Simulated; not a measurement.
Values are calculated unless marked as measured or tabulated.
Q: Coulomb parameter of the 4d shell of the technetium ion Tc2+ in the model configuration [Kr] 4d3 5p2, as a second difference U = [E(n + 0.5) + E(n - 0.5) - 2 E(n)] / (0.5)^2 with all orbitals relaxed. "Bare": the charge of the atom changes with n. "Screened": the 5p shell takes up the change at fixed total charge, which measures U(4d,4d) + U(5p,5p) - 2 U(4d,5p). Code: a radial shooting solver on a logarithmic mesh with Libxc functionals. Model: scalar-relativistic Kohn-Sham, PBE, spin-unpolarised, spherical densities, point nucleus. Estimate both.

A: U(bare) = 12.599 eV, U(screened by 5p) = 2.692 eV, against the Slater integral F0(4d,4d) = 16.574 eV with frozen orbitals.

Run times: 5 timed runs behind this needed 0.08 s of wall time each, on one thread (processor not recorded).
